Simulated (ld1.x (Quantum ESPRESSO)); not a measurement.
Configuration tests for einsteinium (TM)

- Element: einsteinium
- Generator: ld1.x (Quantum ESPRESSO) 7.5
- Type: norm-conserving Troullier–Martins (Kleinman–Bylander form)
- Functional: LDA (PZ)
- Relativity: scalar-relativistic
- Frozen core: [Xe] 4f14 5d10 6s2
- Valence charge: 19
- Reference configuration: 5f11 6p6 6d0 7s1 7p0 (charge +1)
- Partial waves: 7s (bound): rc 2.70 bohr; 6d (bound, empty): rc 2.35 bohr; 5f (bound): rc 1.35 bohr; 6p (bound): rc 2.40 bohr
- Local potential: the p channel
- Core correction: none

Energies are relative to the spin-unpolarised reference configuration 5f11 6p6 6d0 7s1 7p0; without spin polarisation the order of configurations can differ from experiment. Spin-polarised rows fill each open shell by Hund’s rule, majority spin first. Not all tests gave a result: 3 of 9 tests not solved or not reliable. Left out of the table: 5f11 6p6 6d0 7s1 7p1 (solver errors, printed error -1.7 eV); 5f11 6p6 6d0 7s0 7p1 (solver errors, printed error -2.0 eV); 5f11 6p6 6d0 7s2 7p0 (spin-polarised) (solver errors, printed error -2833 eV). The frozen-core shift is the all-electron ΔE with the core orbitals held at their reference shape minus the fully relaxed ΔE.

**Question.** Give the all-electron excitation energy and the error of the potential for: 5f11 6p6 6d0 7s2 7p0; 5f11 6p6 6d0 7s0 7p0; 5f10 6p6 6d0 7s0 7p0; 5f10 6p6 6d1 7s2 7p0; 5f11 6p6 6d0.5 7s1.5 7p0; 5f11 6p6 6d0 7s1 7p0 (spin-polarised).

**Answer.**

| valence configuration | charge | ΔE all-electron (eV) | error AE − PS (meV) | frozen-core shift (meV) |
| --- | --- | --- | --- | --- |
| 5f11 6p6 6d0 7s2 7p0 | 0 | -6.936 | 0.0 | -5.6 |
| 5f11 6p6 6d0 7s0 7p0 | +2 | 12.745 | -14 | +10 |
| 5f10 6p6 6d0 7s0 7p0 | +3 | 39.350 | +154 | +33 |
| 5f10 6p6 6d1 7s2 7p0 | 0 | -1.317 | -66 | -3.6 |
| 5f11 6p6 6d0.5 7s1.5 7p0 | 0 | -5.231 | -0.5 | -3.5 |
| 5f11 6p6 6d0 7s1 7p0 (spin-polarised) | +1 | -1.389 | +1125 | +5.3 |

These tests converged, but a pseudo level misses the all-electron one widely, so the file describes the atom poorly there or has found another state: 5f10 6p6 6d0 7s0 7p0: empty 7p by 11.8 eV (a node warning on the way). A variational frozen-core shift is positive and of second order in the change. This column holds negative values, so the frozen-core run of ld1.x carries numerical noise or an error of first order here, and the column gives no more than the rough size of the effect.

Note: ghost state, extra bound levels that the all-electron valence spectrum of the same l lacks: s at -20.3 eV. A true bound ghost makes a file unfit for plane-wave use.

Timing: the run behind this took 7.8 s on one thread (processor not recorded).
